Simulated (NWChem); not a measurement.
|  | SMILES | formula | geometry optimised at |
|---|---|---|---|
| A | [NH2][HfH2][NH2] | HfN2H6 | PBE0/def2-SVP |
| B | [NH2][TiH2][NH2] | TiN2H6 | PBE0/def2-SVP |
| C | [SiH2](Cl)I | SiH2ICl | PBE0/def2-SVP |
| D | [SiH3]Cl | SiH3Cl | PBE0/def2-SVP |

Task: Rank by lowest singlet excitation energy, lowest first, as NWChem gives it at PBE/def2-SVPD, TDA; def2 core potentials past Kr. Flexible species stand in one conformer each, which need not be the lowest.

Result: B (3.25 eV), A (3.89 eV), C (5.04 eV), D (6.68 eV)
